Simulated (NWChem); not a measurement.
System: CH₇InO; SMILES of its parts CO.[InH3]

Excerpt of the output:

```
             Northwest Computational Chemistry Package (NWChem) 7.3.0
             --------------------------------------------------------

 C1  symmetry detected

                             Geometry "geometry" -> ""
                             -------------------------

 Output coordinates in angstroms (scale by  1.889725989 to convert to a.u.)

  No.       Tag          Charge          X              Y              Z
 ---- ---------------- ---------- -------------- -------------- --------------
    1 In                  49.0000    -0.02211043    -0.71740033    -0.00285069
    2 H                    1.0000    -0.87855409    -0.73194437    -1.46562868
    3 H                    1.0000     1.58058906    -1.27247562     0.07039422
    4 H                    1.0000    -0.90291967    -0.55827369     1.44771681
    5 C                    6.0000    -0.45825104     2.50511805     0.01241189
    6 O                    8.0000     0.61780403     1.58022766    -0.07172617
    7 H                    1.0000    -0.83153311     2.59549208     1.03573288
    8 H                    1.0000    -1.25392003     2.11104883    -0.61983665
    9 H                    1.0000    -0.14512814     3.48470685    -0.35939267
   10 H                    1.0000     1.32195117     1.85153250     0.53003610

 Effective nuclear repulsion energy (a.u.)     260.2305754802

                                Z-matrix (autoz)
                                --------

 Units are Angstrom for bonds and degrees for angles

      Type          Name      I     J     K     L     M      Value
      ----------- --------  ----- ----- ----- ----- ----- ----------
    1 Stretch                  1     2                       1.69512
    2 Stretch                  1     3                       1.69768
    3 Stretch                  1     4                       1.70449
    4 Stretch                  1     6                       2.38607
    5 Stretch                  5     6                       1.42141
    6 Stretch                  5     7                       1.09302
    7 Stretch                  5     8                       1.09001
    8 Stretch                  5     9                       1.09356
    9 Stretch                  6    10                       0.96517
   10 Bend                     1     6     5               114.95032
   11 Bend                     1     6    10               116.63717
   12 Bend                     2     1     3               120.75709
   13 Bend                     2     1     4               118.30042
   14 Bend                     2     1     6                96.82586
   15 Bend                     3     1     4               118.79347
   16 Bend                     3     1     6                93.60652
   17 Bend                     4     1     6                94.20106
   18 Bend                     5     6    10               109.42005
   19 Bend                     6     5     7               111.57742
   20 Bend                     6     5     8               106.44135
   21 Bend                     6     5     9               110.24170
   22 Bend                     7     5     8               108.88386
   23 Bend                     7     5     9               110.00089
   24 Bend                     8     5     9               109.61222
   25 Torsion                  1     6     5     7          76.68841
   26 Torsion                  1     6     5     8         -41.96976
   27 Torsion                  1     6     5     9        -160.77397
   28 Torsion                  2     1     6     5          65.31580
   29 Torsion                  2     1     6    10        -164.62211
   30 Torsion                  3     1     6     5        -173.10903
   31 Torsion                  3     1     6    10         -43.04694
   32 Torsion                  4     1     6     5         -53.86439
   33 Torsion                  4     1     6    10          76.19769
   34 Torsion                  7     5     6    10         -56.81061
   35 Torsion                  8     5     6    10        -175.46879
   36 Torsion                  9     5     6    10          65.72701

                           NWChem Geometry Optimization
                           ----------------------------

 maximum gradient threshold         (gmax) =   0.000450
 rms gradient threshold             (grms) =   0.000300
 maximum cartesian step threshold   (xmax) =   0.001800
 rms cartesian step threshold       (xrms) =   0.001200
 fixed trust radius                (trust) =   0.300000
 source of zmatrix                         =   autoz

          -------------------
          Energy Minimization
          -------------------

 Using diagonal initial Hessian
 Scaling for Hessian diagonals: bonds = 1.00  angles = 0.25  torsions = 0.10

          --------
          Step   0

                                 NWChem DFT Module
                                 -----------------

 Summary of "ao basis" -> "ao basis" (spherical)
 ------------------------------------------------------------------------------
       Tag                 Description            Shells   Functions and Types
 ---------------- ------------------------------  ------  ---------------------
 In                         def2-svp                10       26   4s4p2d
 H                          def2-svp                 3        5   2s1p
 C                          def2-svp                 6       14   3s2p1d
 O                          def2-svp                 6       14   3s2p1d

[...]

      ----------------------
      Optimization converged
      ----------------------

  Step       Energy      Delta E   Gmax     Grms     Xrms     Xmax
  ---- ---------------- -------- -------- -------- -------- --------
@   32    -307.39945746 -3.8D-08  0.00003  0.00001  0.00077  0.00171
                                     ok       ok       ok       ok

                                Z-matrix (autoz)
                                --------

 Units are Angstrom for bonds and degrees for angles

[...]

 Rotational Constants
 --------------------
 A=   0.767051 cm-1  (  1.103591 K)
 B=   0.077048 cm-1  (  0.110852 K)
 C=   0.074030 cm-1  (  0.106511 K)

 Temperature                      =   298.15K
 frequency scaling parameter      =   1.0000

 Zero-Point correction to Energy  =   44.597 kcal/mol  (  0.071069 au)
 Thermal correction to Energy     =   49.077 kcal/mol  (  0.078210 au)
 Thermal correction to Enthalpy   =   49.670 kcal/mol  (  0.079154 au)

 Total Entropy                    =   84.742 cal/mol-K
   - Translational                =   40.907 cal/mol-K (mol. weight = 149.9538)
   - Rotational                   =   25.403 cal/mol-K (symmetry #  =        1)
   - Vibrational                  =   18.432 cal/mol-K

 Cv (constant volume heat capacity) =   22.258 cal/mol-K
   - Translational                  =    2.979 cal/mol-K
   - Rotational                     =    2.979 cal/mol-K
   - Vibrational                    =   16.300 cal/mol-K

[normal modes left out]

 ----------------------------------------------------------------------------
 Normal Eigenvalue ||           Projected Infra Red Intensities
  Mode   [cm**-1]  || [atomic units] [(debye/angs)**2] [(KM/mol)] [arbitrary]
 ------ ---------- || -------------- ----------------- ---------- -----------
    1       -0.000 ||    0.002447           0.056         2.385       0.391
    2       -0.000 ||    0.000711           0.016         0.693       0.114
    3        0.000 ||    0.000524           0.012         0.511       0.084
    4        0.000 ||    0.000019           0.000         0.019       0.003
    5        0.000 ||    0.001722           0.040         1.679       0.275
    6        0.000 ||    0.002639           0.061         2.573       0.421
    7       35.310 ||    0.000545           0.013         0.531       0.087
    8       93.956 ||    0.004224           0.097         4.118       0.674
    9      126.253 ||    0.001342           0.031         1.308       0.214
   10      236.752 ||    0.023056           0.532        22.477       3.681
   11      340.204 ||    0.024473           0.565        23.857       3.907
   12      373.091 ||    0.030419           0.702        29.654       4.857
   13      459.331 ||    0.094862           2.189        92.476      15.146
   14      611.008 ||    0.171855           3.965       167.533      27.438
   15      616.725 ||    0.185530           4.280       180.863      29.621
   16      641.651 ||    0.261565           6.035       254.986      41.761
   17     1084.989 ||    0.032535           0.751        31.717       5.195
   18     1105.233 ||    0.114795           2.648       111.908      18.328
   19     1178.203 ||    0.000470           0.011         0.458       0.075
   20     1352.331 ||    0.022944           0.529        22.367       3.663
   21     1466.511 ||    0.004987           0.115         4.861       0.796
   22     1475.021 ||    0.010874           0.251        10.601       1.736
   23     1484.198 ||    0.007961           0.184         7.761       1.271
   24     1743.161 ||    0.350239           8.080       341.430      55.919
   25     1754.866 ||    0.246588           5.689       240.386      39.370
   26     1776.438 ||    0.122672           2.830       119.587      19.586
   27     3048.609 ||    0.038327           0.884        37.363       6.119
   28     3141.353 ||    0.020827           0.480        20.303       3.325
   29     3186.377 ||    0.005298           0.122         5.165       0.846
   30     3879.225 ||    0.094555           2.181        92.177      15.097
 ----------------------------------------------------------------------------
```

Level: PBE0/def2-SVP with def2 effective core potentials on In. def2 effective core potentials on In; no spin-orbit coupling.

Q: Write an input that gives this output.

A: One answer among several that fit: the input that was run:
```
start job
memory heap 200 mb stack 900 mb global 1100 mb
geometry units angstroms
  In     0.538393     0.121302     0.203422
  H      0.946079    -1.523446     0.248398
  H      1.256943     1.163252    -0.928013
  H     -0.249624     0.795799     1.555966
  C     -2.507522    -0.835624    -0.414454
  O     -1.467653    -0.118380    -1.066090
  H     -3.007364    -0.222368     0.339713
  H     -2.034506    -1.684998     0.078433
  H     -3.235702    -1.195106    -1.146851
  H     -1.829670     0.685383    -1.459099
end
basis spherical
  * library def2-svp
end
ecp
  In library def2-ecp
end
dft
  xc pbe0
  iterations 150
end
driver
  maxiter 120
end
task dft optimize
dft
  grid fine
  convergence energy 1d-8 density 1d-7
end
task dft freq numerical
```
